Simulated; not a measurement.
Calculated with an electronic-structure code (gas phase, PBE0-D4/def2-TZVP geometries, no zero-point term in ΔE). CBS: MP2 limit from def2 TZ/QZ plus the TZ coupled-cluster correction, frozen cores. This one scheme is used for every species. Functionals use def2-TZVPP. B3LYP here is the variant with VWN-RPA as its local correlation; programs differ in this. Each species was taken in one conformer, which may not be the lowest.

Reaction (ligand exchange at the Al–O bond): `[CH3][AlH][O]BN` + HCl → `[CH3][AlH][Cl]` + `NBO`

`[CH3][AlH][O]BN`:

```xyz
12

C    -1.911   -0.854   -1.435
Al   -0.024   -0.980   -0.993
O     0.660    0.113    0.082
B     1.251    1.118    0.768
N     1.399    1.060    2.162
H    -2.399   -0.005   -0.951
H    -2.443   -1.764   -1.137
H    -2.053   -0.755   -2.517
H     0.934   -2.100   -1.574
H     1.663    2.092    0.192
H     1.087    0.280    2.716
H     1.837    1.794    2.687
```

HCl:

Z-matrix (Å, degrees):
```
Cl
H 1 1.279
```

`[CH3][AlH][Cl]`:

Cartesian coordinates in Å:
```
C 0.073 0.666 -0.658
Al 0.001 -0.627 0.785
Cl -1.052 -2.428 0.505
H -0.345 1.625 -0.335
H -0.472 0.336 -1.544
H 1.111 0.862 -0.948
H 0.685 -0.435 2.195
```

`NBO`:

Cartesian coordinates in Å:
```
N -0.792 -0.010 -0.716
B 0.102 0.146 0.345
O 1.311 -0.498 0.288
H -0.585 -0.577 -1.521
H -1.692 0.432 -0.737
H -0.197 0.836 1.283
H 1.853 -0.329 1.059
```

```csv
level,ΔE (kJ/mol)
r2SCAN-D4,-30.2
B3LYP-D4,-24.4
```

Q: What does CCSD(T)/CBS give? (An estimate is asked.)

A: The calculation gave: -28.1 kJ/mol. The listed levels differ from it by -2.1, 3.7 kJ/mol.

Largest T1 diagnostic among the species: 0.012.

CCSD(T)/CBS has its own doubt, a few kJ/mol and more with outer-core shells, so smaller differences from it don't rank the levels.

Wall-clock times of runs on species here (2 to 12 atoms): PBE0-D4/def2-TZVPP single point (4 runs), 0.2 to 2.9 s each on 2 to 4 threads; r2SCAN-D4/def2-TZVPP single point (4 runs), 0.6 to 5.5 s each on 2 to 4 threads; PBE0-D4/def2-TZVP relaxation (4 runs), 0.65 s to 3.1 min each on 2 to 4 threads; PBE0-D4/def2-TZVP vibrational analysis (3 runs), 1.5 to 62 s each on 2 threads. The processor was Arm Neoverse V1 (where recorded). Some hosts were shared, so the times are rough. The program was a development build.
